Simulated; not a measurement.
CH₄F₂Si₂. The species carries charge 0 and has multiplicity 1. The bonds changed during the relaxation, so this is another structure than the one it started from.

```xyz
9

F     0.9868    1.2731    1.5551
Si   -0.3017    0.2859    1.7038
F     0.4545   -1.1482    1.8707
C    -0.9548    0.1630   -0.3118
Si    0.4617   -0.2592   -1.2683
H    -1.7322   -0.5927   -0.2248
H    -1.3658    1.1598   -0.4545
H     1.4770    0.7623   -1.5944
H     0.9745   -1.6440   -1.2758
```

Question: What are the harmonic wavenumbers in cm⁻¹ at PBE0-D4/def2-TZVP (finite differences of forces, unscaled)? (Estimate.)

Answer: the program gave: 23, 100, 152, 209, 275, 326, 362, 470, 528, 748, 781, 818, 857, 888, 955, 974, 1374, 2269, 2298, 3130, 3213.

Question: Is this a minimum?

Answer: Yes, all 21 modes are real.

Question: Give the ideal-gas thermochemistry at 298.15 K and 1 bar (rigid rotor, harmonic oscillator; point group Cs, symmetry number 1).

Answer: Zero-point energy 124.1 kJ/mol; H(298) − E = 146.9 kJ/mol; entropy 369.7 J/(mol·K), of which translation 167.5, rotation 114.2, vibration 88.1; G(298) − E = 36.7 kJ/mol. Modes under 100 cm⁻¹ are hindered rotations or soft bends, so the harmonic entropy is rough.

Question: Rotational constants (cm⁻¹)?

Answer: 0.1539, 0.06802, 0.06327.

Wall-clock times of runs on this molecule (9 atoms): PBE0-D4/def2-TZVP relaxation, 36 s; PBE0-D4/def2-TZVP vibrational analysis, 56 s. They ran on 4 threads of Intel Xeon 6975P-C. The hosts were shared, and the program was a development build.
